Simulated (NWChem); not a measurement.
System: CH₇GaO; SMILES of its parts CO.[GaH3]

```xyz
10

Ga    -0.0419    -0.9001    -0.0047
H     -0.7660    -0.9620    -1.4099
H      1.4189    -1.4925     0.1672
H     -0.9433    -0.7564     1.2994
C     -0.4156     2.1870     0.0129
O      0.6075     1.1762    -0.0846
H     -0.9750     2.0932     0.9493
H     -1.0853     2.0189    -0.8306
H      0.0358     3.1806    -0.0685
H      1.2459     1.2889     0.6386
```
Atoms are numbered in this order, from 1.

All runs: NWChem. Medium grid unless said otherwise, to which SCAN and Minnesota functionals are sensitive. Structure relaxed at the B3LYP/6-31G* (spherical d) level.

Task: Order these by “orbital gap (eV)”, lowest first: OLYP/def2-SVP; M05-2X/def2-SVP; LC-wPBE (HJS exchange hole, range parameter 0.4 per bohr)/def2-SVP; B3LYP/def2-SVP; LRC-wPBEh/def2-SVP.

Result: OLYP/def2-SVP (5.44), B3LYP/def2-SVP (7.08), M05-2X/def2-SVP (9.68), LRC-wPBEh/def2-SVP (11.10), LC-wPBE (HJS exchange hole, range parameter 0.4 per bohr)/def2-SVP (12.55)
